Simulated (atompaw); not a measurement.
chromium (Cr): PAW (atompaw) pseudisation with PBEsol, scalar-relativistic reference atom.

```
Element                 : chromium (Cr)
Generator               : atompaw 4.2.0.5
Type                    : PAW
Functional              : PBEsol
Relativity              : scalar-relativistic
Frozen core             : [Ne] 3s2
Valence charge          : 12
Reference configuration : 3p6 3d5 4s1 4p0
Partial waves           : 4s (bound): rc 2.40 bohr; 4s channel at 0.65 Ry: rc 2.40 bohr; 3p (bound): rc 1.50 bohr; 4p (bound, empty): rc 1.65 bohr; 3d (bound): rc 1.20 bohr; 3d channel at 1.6 Ry: rc 2.40 bohr
Local potential         : bessel scheme, radius 1.60 bohr
Core correction         : smooth core density matched at 1.35 bohr
Augmentation charge     : besselshape compensation charge, radius 2.00 bohr; PAW radius 2.40 bohr; waves and projectors: custom rrkj vanderbiltortho
```

All-electron outer shells of the reference configuration (PBEsol, scalar-relativistic, ld1.x):

```tsv
shell	level (eV)	outermost node (bohr)	outermost maximum (bohr)
2p	-560.29	–	0.20
3s	-73.77	0.36	0.78
3p	-45.34	0.33	0.80
4s	-4.02	1.12	2.74
3d	-2.93	–	0.84
4p	-0.95	1.25	3.89
```

Task: Does the generator finish with these settings?

Result: Yes, a potential is produced.

Task: Estimate the cutoffs (Ry, on a coarse ladder) from which the occupation-weighted sum of valence levels, in a spherical-Bessel basis at the reference potential, stays within 10 and 1 mRy of its value at 400 Ry.

Result: 70 Ry and 120 Ry.

Task: Does the potential have ghost states?

Result: No extra level below or beside the all-electron valence levels (s, p, d, f tested).

Task: Is the overlap operator S = 1 + Σ q|β⟩⟨β| positive definite (Bessel basis up to 400 Ry)?

Result: Yes: its lowest eigenvalue is 0.12 (p channel).

Task: Which valence shell sets the plane-wave cutoff?

Result: 3d: its level needs 80 Ry to come within 1 mRy, against 40 Ry for 3p.

Run time: the atompaw run behind this took 5.2 s of wall time on one thread (processor not recorded).
